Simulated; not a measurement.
```yaml
crystal:
  periodic: [false, false, false]
  atoms:
    - {symbol: C, position_ang: [4.469150, -0.383209, -0.343082]}
    - {symbol: C, position_ang: [3.273671, 0.533375, -0.078623]}
    - {symbol: C, position_ang: [2.574151, 0.997905, -1.361553]}
    - {symbol: C, position_ang: [1.421617, 1.989165, -1.142707]}
    - {symbol: C, position_ang: [0.288133, 1.491385, -0.232420]}
    - {symbol: C, position_ang: [-0.408894, 0.209444, -0.721197]}
    - {symbol: Si, position_ang: [-1.755175, -0.377821, 0.434102]}
    - {symbol: O, position_ang: [-2.954915, 0.746456, 0.722407]}
    - {symbol: C, position_ang: [-4.081571, 0.985147, -0.097822]}
    - {symbol: O, position_ang: [-2.569037, -1.726689, -0.147849]}
    - {symbol: C, position_ang: [-1.945718, -2.928813, -0.550440]}
    - {symbol: O, position_ang: [-1.000660, -0.665680, 1.895234]}
    - {symbol: C, position_ang: [-1.691380, -0.922578, 3.106351]}
    - {symbol: H, position_ang: [4.955651, -0.709358, 0.598663]}
    - {symbol: H, position_ang: [5.240764, 0.124577, -0.959710]}
    - {symbol: H, position_ang: [4.161554, -1.297838, -0.892965]}
    - {symbol: H, position_ang: [2.545295, 0.007963, 0.577469]}
    - {symbol: H, position_ang: [3.604611, 1.425721, 0.499470]}
    - {symbol: H, position_ang: [3.325675, 1.467967, -2.034312]}
    - {symbol: H, position_ang: [2.205094, 0.105649, -1.916734]}
    - {symbol: H, position_ang: [1.831459, 2.929750, -0.711357]}
    - {symbol: H, position_ang: [0.996848, 2.269667, -2.132491]}
    - {symbol: H, position_ang: [0.674869, 1.318655, 0.794732]}
    - {symbol: H, position_ang: [-0.470399, 2.296476, -0.125898]}
    - {symbol: H, position_ang: [-0.848063, 0.358536, -1.733356]}
    - {symbol: H, position_ang: [0.324173, -0.620421, -0.830420]}
    - {symbol: H, position_ang: [-3.825843, 1.627662, -0.972166]}
    - {symbol: H, position_ang: [-4.851878, 1.518189, 0.498109]}
    - {symbol: H, position_ang: [-4.525423, 0.040159, -0.481194]}
    - {symbol: H, position_ang: [-2.730171, -3.678923, -0.783131]}
    - {symbol: H, position_ang: [-1.292373, -3.353418, 0.246136]}
    - {symbol: H, position_ang: [-1.323154, -2.796244, -1.466038]}
    - {symbol: H, position_ang: [-2.477167, -0.159684, 3.300652]}
    - {symbol: H, position_ang: [-0.961875, -0.899106, 3.942228]}
    - {symbol: H, position_ang: [-2.179032, -1.924057, 3.099913]}
basis:
  gaussian: {orbitals: def2-TZVP}
magnetization: {spin_polarized: true, initial_magnetization: 2}
hamiltonian: {xc: pbe0, dispersion: d4}
scf: {omitted_lower_state_checks: [starts]}
output: {orbitals: {seedname: orbitals}}
```

```sh
$ dft run in.yaml --threads 4 --pin off --events-out ev --progress --plain --max-ram 6963MiB
```

(1) Does this run fit into the memory that it is given?

Results:

(1) No. It has 541 basis functions, and the program plans for 9 GiB where 7 GiB are given.

The PBE0-D4/def2-TZVP single point behind this (35 atoms in its input) lasted 16 s of wall time on 4 threads of Arm Neoverse V1. The host was shared with other jobs. The program was a development build.
